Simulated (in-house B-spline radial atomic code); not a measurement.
Inner levels of californium as electrons are removed. A shift is the extra binding of the orbital against the neutral atom ([Rn] 5f10 7s2). The density at the nucleus is averaged over the nuclear charge. Computed with an all-electron radial atomic-structure program (B-spline basis): Dirac-Hartree-Fock, average of the configuration, finite nuclei.

```csv
ion,configuration,shift of 4d3/2 (eV),shift of 2s1/2 (eV),shift of 4p1/2 (eV),radius of 4d3/2 (bohr),radius of 2s1/2 (bohr),radius of 4p1/2 (bohr),Σ<r²> (bohr²),change of density at nucleus (bohr⁻³)
Cf39+,[Kr] 4d10 4f13,1267.79,1379.66,1278.96,0.30776,0.051126,0.28183,3.6629,-24512.5
Cf40+,[Kr] 4d10 4f12,1337.79,1464.47,1352.2,0.30602,0.051127,0.28084,3.516,-23663
Cf41+,[Kr] 4d10 4f11,1408.68,1550.77,1426.34,0.30429,0.051128,0.27983,3.3742,-22782.3
Cf42+,[Kr] 4d10 4f10,1480.46,1638.56,1501.36,0.30256,0.05113,0.27881,3.237,-21870.2
Cf43+,[Kr] 4d10 4f9,1553.1,1727.82,1577.28,0.30085,0.051132,0.27779,3.1043,-20927
Cf44+,[Kr] 4d10 4f8,1626.62,1818.56,1654.06,0.29914,0.051133,0.27675,2.9759,-19952.4
Cf45+,[Kr] 4d10 4f7,1701.01,1910.78,1731.71,0.29744,0.051135,0.27571,2.8516,-18946.7
Cf46+,[Kr] 4d10 4f6,1776.26,2004.47,1810.22,0.29575,0.051136,0.27467,2.7311,-17909.6
Cf47+,[Kr] 4d10 4f5,1852.37,2099.62,1889.58,0.29406,0.051138,0.27362,2.6144,-16841.2
Cf48+,[Kr] 4d10 4f4,1929.33,2196.24,1969.79,0.29239,0.05114,0.27256,2.5012,-15741.3
Cf49+,[Kr] 4d10 4f3,2007.14,2294.33,2050.83,0.29073,0.051141,0.2715,2.3914,-14610.2
```

Run times: 12 timed runs behind this took 0.6 to 2.6 s of wall time each (median 0.9 s), on one thread (processor not recorded).
